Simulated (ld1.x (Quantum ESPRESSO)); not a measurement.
**PW91 RRKJ dataset for lithium, non-relativistic all-electron reference.**

lithium (Li), norm-conserving RRKJ (Kleinman–Bylander form), made with ld1.x (Quantum ESPRESSO) 7.5 (PW91, non-relativistic). Core none, reference 1s2 2s1 2p0. Waves: 1s (bound): rc 0.45 bohr; 2p (bound, empty): rc 4.20 bohr; 3d channel at -0.1 Ry: rc 3.70 bohr. Local part: the d channel. Core correction: none.

Occupied shells without a wave of their own: 2s. They enter only through the test configuration that unscreens the potential.

(1) Estimate the cutoffs (Ry, on a coarse ladder) from which the occupation-weighted sum of valence levels, in a spherical-Bessel basis at the reference potential, stays within 10 and 1 mRy of its value at 400 Ry.

(2) Does the potential have ghost states?

(3) Which valence shell sets the plane-wave cutoff?

(4) Tests: 1s2 2s0 2p0; 1s2 2s0.5 2p0; 1s2 2s0 2p1; 1s1 2s1 2p0. Which has the largest error in its energy relative to the reference configuration, and how large is it?

Results:

(1) 300 Ry and over 300 Ry.

(2) No extra level below or beside the all-electron valence levels (s, p, d, f tested).

(3) 1s: its level needs over 300 Ry to come within 1 mRy, against 180 Ry for 2s.

(4) 1s1 2s1 2p0, with -561 meV (all-electron minus pseudo) on +68.59 eV.

Time and hardware: the calculation behind this took 0.59 s of wall time on one thread (processor not recorded).
